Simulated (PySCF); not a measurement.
A PySCF script (with the pyscf-properties extension) for the NMR shieldings of `InChI=1S/C6H10BN/c1-3-8-7-6-4-5(6)2/h4,7H2,1-2H3`, on a GFN2-xTB geometry:

```python
import basis_set_exchange as bse
import numpy as np
from pyscf import gto, dft
from pyscf.prop import nmr

atoms = """
C     3.697193    0.525738   -0.184423
C     2.495486   -0.213535   -0.421612
N     1.537972   -0.818474   -0.612709
B     0.218629   -1.450308   -0.814681
C    -0.827952   -0.326873   -0.457330
C    -2.023114    0.105762   -0.165992
C    -3.457647   -0.085175    0.086197
C    -0.980554    1.171434   -0.263215
H     4.532597    0.054774   -0.702951
H     3.575386    1.544381   -0.553385
H     3.907427    0.554395    0.885180
H     0.179085   -2.385741   -0.075482
H     0.176636   -1.765593   -1.965539
H    -3.700760   -1.146316    0.116958
H    -3.739163    0.372229    1.036334
H    -4.046282    0.389403   -0.701587
H    -0.956927    1.838374   -1.124106
H    -0.596772    1.641843    0.641928
"""
names = dict.fromkeys(["C", "N", "B", "H"], "pcSseg-1")
basis = {el: gto.basis.parse(bse.get_basis(n, elements=[el], fmt="nwchem")) for el, n in names.items()}
mol = gto.M(atom=atoms, basis=basis, charge=0, verbose=0)
mf = dft.RKS(mol, xc="PBE0")
mf.grids.level = 2
mf.grids.alignment = dft.numint.BLKSIZE   # the property module wants whole blocks of grid points
mf.conv_tol = 1e-9
mf.kernel()

calc = nmr.RKS(mf)   # GIAO
C = mf.mo_coeff
Co = C[:, mf.mo_occ > 0]
resp = mf.gen_response(singlet=True, hermi=2)
def vind(x):   # induced exchange potential for any number of trial vectors
    d = np.einsum("pi,xij,qj->xpq", C, 2 * x.reshape(-1, C.shape[1], Co.shape[1]), Co, optimize=True)
    return np.einsum("xpq,pi,qj->xij", resp(d - d.transpose(0, 2, 1)), C, Co, optimize=True).ravel()
mo1, _ = nmr.rhf.solve_mo1(calc, with_cphf=vind)
sigma = calc.kernel(mo1)
for i, s in enumerate(sigma):   # ppm
    w = np.linalg.eigvalsh((s + s.T) / 2)
    print("%2d %-2s iso %8.1f  s11 %8.1f  s22 %8.1f  s33 %8.1f" % (i, mol.atom_pure_symbol(i), w.mean(), *w))
```

Problem. What does it print?

Solution. 
```
 0 C  iso    184.8  s11    176.9  s22    177.2  s33    200.4
 1 C  iso     69.2  s11    -23.1  s22    -18.3  s33    248.9
 2 N  iso     31.2  s11   -122.0  s22   -115.0  s33    330.6
 3 B  iso    136.2  s11    122.9  s22    133.0  s33    152.7
 4 C  iso     64.8  s11    -74.5  s22    101.6  s33    167.3
 5 C  iso     63.6  s11    -87.8  s22    117.1  s33    161.5
 6 C  iso    171.3  s11    157.1  s22    170.7  s33    186.3
 7 C  iso    178.4  s11    142.7  s22    148.3  s33    244.3
 8 H  iso     29.3  s11     24.3  s22     27.0  s33     36.6
 9 H  iso     29.1  s11     24.0  s22     27.4  s33     35.9
10 H  iso     29.2  s11     24.4  s22     27.0  s33     36.2
11 H  iso     28.9  s11     25.0  s22     30.2  s33     31.7
12 H  iso     29.0  s11     25.0  s22     29.9  s33     32.2
13 H  iso     29.2  s11     24.4  s22     28.4  s33     34.9
14 H  iso     29.6  s11     25.4  s22     27.3  s33     36.0
15 H  iso     29.6  s11     25.4  s22     27.2  s33     36.1
16 H  iso     31.2  s11     26.1  s22     27.7  s33     40.0
17 H  iso     31.2  s11     26.5  s22     27.7  s33     39.4
```

These numbers come from an equivalent density-fitted implementation of the same equations, which agrees with the script to about 0.01 ppm for H and up to a few tenths of a ppm for heavy atoms, so last digits may differ.

Size and cost of the density-fitted run: 186 basis functions, 62 s wall time on 1 thread of an Arm Neoverse N1, shared host; peak memory 0.75 GiB.
